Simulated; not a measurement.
Basis sets compared for C₁₂H₈F₆IP (relaxed from a model of dibenziodolium hexafluorophosphate, whose bonding it doesn't keep). Charge 0, multiplicity 1. Geometry PBE-D4/def2-SVP. The program on 2 threads of AMD EPYC 7R13 on a shared host and a share (18 GiB) of an NVIDIA H100 80GB HBM3; times are rough, and most runs start from earlier orbitals.

```xyz
28

F     1.3060   -3.5899    0.7943
P     1.7969   -2.4191   -0.1902
F     2.8989   -2.0109    0.9134
F     0.4283   -1.1531    1.4184
F     2.7003   -3.2543   -1.1856
F     1.9858   -0.9476   -0.8324
F     0.3791   -2.5108   -0.9437
C    -2.4463   -0.7684   -2.5831
C    -1.3022   -0.0065   -2.8602
C    -0.5837    0.5741   -1.8093
C    -0.9830    0.4101   -0.4646
C    -2.1496   -0.3452   -0.2128
C    -2.8763   -0.9340   -1.2590
I    -2.9002   -0.5677    1.7621
C     0.5680    0.2088    1.5100
C     1.4312    0.7094    2.4800
C     1.5926    2.1004    2.5701
C     0.9023    2.9447    1.6864
C     0.0501    2.4028    0.7129
C    -0.1428    1.0106    0.6036
H    -3.0161   -1.2380   -3.3992
H    -0.9610    0.1280   -3.8974
H     0.3328    1.1473   -2.0135
H    -3.7815   -1.5169   -1.0382
H     1.9665    0.0083    3.1348
H     2.2666    2.5211    3.3309
H     1.0296    4.0351    1.7538
H    -0.4925    3.0616    0.0184
```

In the def2 sets I takes a core potential; there is no spin–orbit coupling. Single mean-field runs in def2-TZVP are fitted with def2-universal-jkfit. In the singlet geometry the species has come apart into loosely held pieces.

Binding counts from free atoms (F doublet, P quartet, C triplet, I doublet, H doublet) in the same basis, without a counterpoise term.

| level | functions | energy (Eh) | HOMO (eV) | LUMO (eV) | binding per atom (eV) | wall time |
| --- | --- | --- | --- | --- | --- | --- |
| PBE-D4/def2-SVP | 336 | -1698.1565 | -5.77 | -2.04 | 5.12 | 3.1 s |
| PBE0-D4/def2-SVP | 336 | -1698.2374 | -6.81 | -1.19 | 4.96 | 3.7 s |

(1) Estimate the rows for PBE-D4/def2-TZVP (with forces), PBE0-D4/def2-TZVP (with forces).

Answers

(1) 
```
                          level  functions  energy (Eh)  HOMO (eV)  LUMO (eV)  binding per atom (eV)  wall time
 PBE-D4/def2-TZVP (with forces)        693   -1699.5436      -5.87      -2.30                   5.07        6 s
PBE0-D4/def2-TZVP (with forces)        693   -1699.6168      -6.86      -1.28                   4.92      7.5 s
```
